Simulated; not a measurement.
`CC1([SiH3])BC1` → `BC(=C)C[SiH3]`  (isomerisation)

Isolated molecules relaxed with PBE0-D4/def2-TZVP; ΔE leaves out vibrations. CBS: MP2 limit from def2 TZ/QZ plus the TZ coupled-cluster correction, frozen cores. Functionals use def2-TZVPP. B3LYP here is the variant with VWN-RPA as its local correlation; programs differ in this. One conformer a species, not always the lowest.

CCSD(T)/CBS gives -0.44 eV.

**Question.** Another level gave -0.25 eV. Which?
A. B3LYP/def2-TZVPP
B. r2SCAN/def2-TZVPP
C. PBE0-D4/def2-TZVPP
D. ωB97M-V/def2-TZVPP

**Answer.** C. PBE0-D4 -0.25, B3LYP -0.51, r2SCAN -0.30, ωB97M-V -0.34 eV.

Largest T1 diagnostic among the species: 0.011.

From PBE to PBE0 (25 % exact exchange), in def2-TZVPP and without D4, ΔE moves by +0.04 eV. In def2-TZVPP, CCSD(T) changes the Hartree–Fock value by +0.19 eV (the triples alone add −0.01 eV) and MP2 changes it by +0.29 eV.

CCSD(T)/CBS has its own doubt, a few kJ/mol and more with outer-core shells, so smaller differences from it don't rank the levels.

Wall times of runs on species here (14 atoms): PBE0-D4/def2-TZVPP single point (2 runs), 2.1 to 6.5 s each; CCSD(T)/def2-TZVPP single point (2 runs), 2.5 to 4 min each. They ran on 4 threads of Arm Neoverse V2 or Intel Xeon 6975P-C. The hosts were shared with other jobs. The program was a development build.
